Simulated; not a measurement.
All-electron atom: Nb+ in [Kr] 4d4. Calculated with a radial shooting solver on a logarithmic mesh with Libxc functionals: Dirac Kohn-Sham, exchange-only B88, spin-unpolarised, spherical densities, finite nucleus; open shells fill j = l - 1/2 first; Fermi nuclear charge, rms radius 4.324 fm.

Unscreened Slater integrals over Kohn-Sham orbitals (cm^-1). Large and small components are both included. Empty in this configuration: 4d5/2.

integral,value
"F0(4d3/2,4d3/2)",96165
"F2(4d3/2,4d3/2)",46277
"F0(4d3/2,4p3/2)",115400
"F2(4d3/2,4p3/2)",52765
"G1(4d3/2,4p3/2)",63873
"G3(4d3/2,4p3/2)",38415
"F0(4d3/2,4p1/2)",116220
"G1(4d3/2,4p1/2)",62827
"F0(4d3/2,4s1/2)",119410
"G2(4d3/2,4s1/2)",43495
"F0(4d3/2,4d5/2)",95587
"F2(4d3/2,4d5/2)",45976
"G2(4d3/2,4d5/2)",45966
"G4(4d3/2,4d5/2)",29363
"F0(4p3/2,4p3/2)",150370
"F2(4p3/2,4p3/2)",78717
"F0(4p3/2,4p1/2)",152190
"G2(4p3/2,4p1/2)",79547
"F0(4p3/2,4s1/2)",159300
"G1(4p3/2,4s1/2)",107030
"F0(4p3/2,4d5/2)",114440
"F2(4p3/2,4d5/2)",52028
"G1(4p3/2,4d5/2)",62711
"G3(4p3/2,4d5/2)",37707
"F0(4p1/2,4p1/2)",154100
"F0(4p1/2,4s1/2)",161530
"G1(4p1/2,4s1/2)",109550
"F0(4p1/2,4d5/2)",115240
"G3(4p1/2,4d5/2)",37053
"F0(4s1/2,4s1/2)",170230
"F0(4s1/2,4d5/2)",118350
"G2(4s1/2,4d5/2)",42503
"F0(4d5/2,4d5/2)",95019
"F2(4d5/2,4d5/2)",45687
"F4(4d5/2,4d5/2)",29178

Timing: the run behind this took 0.16 s of wall time on one thread (processor not recorded).
